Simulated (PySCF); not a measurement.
A species of formula C7H13N3 has this rotational fingerprint, computed with PBE0/pcSseg-1 in PySCF (dipole) on a GFN2-xTB geometry, gas phase:

```
Rotational constants : A = 2063, B = 1217, C = 927.0 MHz
Dipole components    : |μa| = 6.36 D, |μb| = 1.59 D, |μc| = 0.06 D
Inertial defect      : -114.94 u·Å²
κ                    : -0.49
```

Question: Which structure is it? (One computed conformer of each.)
A. `[CH3:1][c:2]1[n:3][n:4][n:5]([CH:6]([CH3:7])[CH3:8])[c:9]1[CH3:10]` with N4–N5–C6–C7 -61°
B. `[CH3:1][CH2:2][C@H:3]([CH3:4])[n:5]1[n:6][cH:7][c:8]([CH3:9])[n:10]1` with C1–C2–C3–C4 -175°, C2–C3–N5–N6 -123°
C. `CC1=CN(C(C)(C)C)N=N1`
D. `[CH3:1][CH2:2][C@H:3]([CH3:4])[n:5]1[n:6][n:7][cH:8][c:9]1[CH3:10]` with C1–C2–C3–C4 -175°, C2–C3–N5–N6 59°
E. `Cc1nncn1C(C)(C)C`

Answer: E. It is Cc1nncn1C(C)(C)C, an asymmetric top, point group C1. The candidates at the same level (rigid rotor, commonest isotopes):

```csv
SMILES,A (MHz),B (MHz),C (MHz),μa (D),μb (D),μc (D),Δ (u·Å²),point group,rotor
Cc1nncn1C(C)(C)C,2063,1217,927.0,6.36,1.59,0.06,-114.94,C1,asymmetric top
CC[C@H](C)n1nncc1C,1798,1080,1018,1.85,3.95,2.19,-252.49,C1,asymmetric top
CC[C@H](C)n1ncc(C)n1,2218,906.1,850.0,0.10,0.05,0.49,-191.12,C1,near-prolate asymmetric top
Cc1cn(C(C)(C)C)nn1,2893,882.1,797.4,2.23,3.78,0.00,-113.86,Cs,near-prolate asymmetric top
Cc1nnn(C(C)C)c1C,2464,956.4,816.2,1.31,4.55,0.00,-114.29,Cs,asymmetric top
```

`CC[C@H](C)n1nncc1C` has A 13 % too low; `Cc1cn(C(C)(C)C)nn1` has A 40 % too high; `CC[C@H](C)n1ncc(C)n1` has B 26 % too low; `Cc1nnn(C(C)C)c1C` has B 21 % too low. No structure here is proved a minimum.

Cost: 5 timed runs behind this (PBE0/pcSseg-1 NMR shielding; inputs of 23 atoms) took 47 s to 2.5 min of wall time each (median 62 s), on one thread of Arm Neoverse V1 or Intel Xeon 6975P-C (where recorded). Some hosts were shared with other jobs, which can slow a run.
